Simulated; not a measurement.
The gradient vanishes at this geometry of [Al(Me)2H]+.

```xyz
10

Al     0.1935    -0.2204    -1.2846
C     -0.4542    -1.5697     0.4077
H     -0.1648    -2.4959    -0.0863
H     -1.4915    -1.2444     0.3026
H      0.0475    -1.3327     1.3378
C      0.0679     1.6813    -0.0714
H      0.6083     2.2952    -0.7902
H      0.5107     1.5725     0.9110
H     -1.0226     1.6759    -0.1313
H      1.7051    -0.3616    -0.5952
```
Charge +1, spin multiplicity 4.

Q: Minimum or saddle, according to r2SCAN/def2-TZVP, unrestricted?

A: Minimum. Vibrational wavenumbers (cm⁻¹): 81, 119, 132, 252, 268, 412, 415, 471, 532, 544, 550, 971 (the lowest ones). At this level the state lies 266.9 kJ/mol above the end found at multiplicity 2. At this point <S²> = 3.77.
